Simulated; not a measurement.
Results of a calculation; reference values are marked as such.
Question: The mean radii <r> (bohr) of the occupied orbitals of an atom or ion are listed with their occupations. Level of theory: scalar-relativistic Kohn-Sham, r2SCAN, spin-polarised, spherical densities, finite nucleus; meta-GGA in the generalised Kohn-Sham scheme; Fermi nuclear charge, rms radius of each element as measured or else 0.836 A^(1/3) + 0.57 fm (a radial shooting solver on a logarithmic mesh with Libxc functionals).

| orbital | occ. | <r> |
|---|---|---|
| 1s down | 1 | 0.01087 |
| 1s up | 1 | 0.01087 |
| 2s up | 1 | 0.04557 |
| 2s down | 1 | 0.04557 |
| 2p up | 3 | 0.04465 |
| 2p down | 3 | 0.04465 |
| 3s up | 1 | 0.1183 |
| 3s down | 1 | 0.1183 |
| 3p up | 3 | 0.1262 |
| 3p down | 3 | 0.1262 |
| 3d up | 5 | 0.1160 |
| 3d down | 5 | 0.1160 |
| 4s up | 1 | 0.2529 |
| 4s down | 1 | 0.2529 |
| 4p up | 3 | 0.2792 |
| 4p down | 3 | 0.2792 |
| 4d up | 5 | 0.2884 |
| 4d down | 5 | 0.2884 |
| 4f up | 7 | 0.2763 |
| 4f down | 7 | 0.2763 |
| 5s up | 1 | 0.5077 |
| 5s down | 1 | 0.5077 |
| 5p up | 3 | 0.5803 |
| 5p down | 3 | 0.5804 |
| 5d up | 5 | 0.6620 |
| 5d down | 5 | 0.6620 |
| 6s up | 1 | 1.087 |
| 6s down | 1 | 1.080 |
| 6p up | 3 | 1.375 |
| 6p down | 3 | 1.357 |
| 5f up | 7 | 0.8636 |
| 5f down | 7 | 0.8569 |
| 7s up | 1 | 2.735 |
| 7s down | 1 | 2.885 |
| 6d up | 3 | 2.122 |

Name the element and its charge. Open shells, if any, are filled with parallel spins first.

Answer: Z = 106, seaborgium, charge +1: Sg+ in [Rn] 5f14 6d3 7s2. The 1s radius gives Z: for a bare nucleus <r> = (2 gamma + 1)/(2Z) with gamma = sqrt(1 - (Z/c)^2), 0.0107 bohr for Z = 106, and screening makes it slightly larger (0.01087 here). The occupations add up to 105, and the charge is Z minus that.

The calculation behind this took 0.41 s of wall time on one thread (processor not recorded).
